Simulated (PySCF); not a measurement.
Cost against size for one kind of job: PBE0-D3(BJ)/def2-SVP geometry optimisation, gas phase (PySCF); work: geometry optimisation from a GFN2-xTB start. Hardware: one thread of an x86-64 server, on a shared host. Times come from a shared host and carry two figures at best.

```csv
species (SMILES),atoms,electrons,basis functions,SCF cycles,gradient evaluations,wall time
[F][GeH2][S][SiH3],9,76,107,59,9,31 s
BC1C(Cl)=C1Cl,9,60,107,76,11,37 s
CNC(=O)COC,16,56,143,43,6,56 s
CCC[SiH2][GeH3],17,76,152,58,10,?
C[CH2][Ge@H]([CH3])[SiH3],17,76,152,30,5,37 s
N#[C][Tc-](#[N])([C]#N)([C]#N)[C]#N (charge -1 and doublet state),10,103,157,85,8,1.9 min
COB(OC)c1cccs1,19,82,189,35,5,2.0 min
```

**Question.** Estimate the withheld figures.

**Answer.** `CCC[SiH2][GeH3]`: 2.3 min.
